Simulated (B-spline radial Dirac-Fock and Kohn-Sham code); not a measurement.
Magnetic form factor of the 3d shell of Ra⁶⁷⁺

System: the Ra⁶⁷⁺ ion in the configuration 1s2 2s2 2p6 3s2 3p6 3d3.

Input of the calculation (task.json; shells as n, l, electrons):

```json
{"items": [{
  "Z": 88,
  "q": 67,
  "cfg": [[1, 0, 2], [2, 0, 2], [2, 1, 6], [3, 0, 2], [3, 1, 6], [3, 2, 3]],
  "A": 226,
  "rrms": 5.7211,
  "do": ["scatter"],
  "s": [0.0, 0.05, 0.1, 0.15, 0.2, 0.25, 0.3, 0.35, 0.4, 0.45, 0.5, 0.6, 0.7, 0.8, 0.9, 1.0, 1.1, 1.2, 1.4, 1.6, 1.8, 2.0, 2.5, 3.0, 3.5, 4.0, 5.0, 6.0],
  "pz": [0, 0.1, 0.13, 0.18, 0.24, 0.32, 0.43, 0.58, 0.77, 1.0, 1.4, 1.9, 2.5, 3.3, 4.5, 6.0, 8.0, 11.0, 14.0, 19.0, 26.0],
  "hv_scatter": [1000, 2000, 8047.8, 10000, 50000, 100000, 200000, 500000]
}]}
```

Run with: `python xray_run.py task.json out`

Method: Dirac-Fock densities. Computed with a radial B-spline solver. ⟨j_K⟩ is the integral of the 3d radial density with the spherical Bessel function j_K(4πsr), s = sin θ/λ.

| s (Å⁻¹) | ⟨j0⟩ | ⟨j2⟩ | ⟨j4⟩ |
| --- | --- | --- | --- |
| 0 | 1.0000 | 0.0000 | 0.0000 |
| 0.05 | 0.9996 | 0.0002 | 0.0000 |
| 0.1 | 0.9984 | 0.0006 | 0.0000 |
| 0.15 | 0.9965 | 0.0014 | 0.0000 |
| 0.2 | 0.9938 | 0.0025 | 0.0000 |
| 0.25 | 0.9903 | 0.0039 | 0.0000 |
| 0.3 | 0.9861 | 0.0056 | 0.0000 |
| 0.35 | 0.9811 | 0.0075 | 0.0000 |
| 0.4 | 0.9754 | 0.0098 | 0.0000 |
| 0.45 | 0.9689 | 0.0123 | 0.0001 |
| 0.5 | 0.9618 | 0.0152 | 0.0001 |
| 0.6 | 0.9454 | 0.0216 | 0.0002 |
| 0.7 | 0.9265 | 0.0289 | 0.0004 |
| 0.8 | 0.9051 | 0.0372 | 0.0006 |
| 0.9 | 0.8814 | 0.0462 | 0.0009 |
| 1 | 0.8556 | 0.0558 | 0.0014 |
| 1.1 | 0.8281 | 0.0660 | 0.0020 |
| 1.2 | 0.7989 | 0.0766 | 0.0028 |
| 1.4 | 0.7365 | 0.0986 | 0.0048 |
| 1.6 | 0.6705 | 0.1208 | 0.0078 |

Radial moments of the shell: ⟨r²⟩ = 0.02115, ⟨r⁴⟩ = 0.0007457, ⟨r⁶⟩ = 3.949e-05 in powers of bohr.
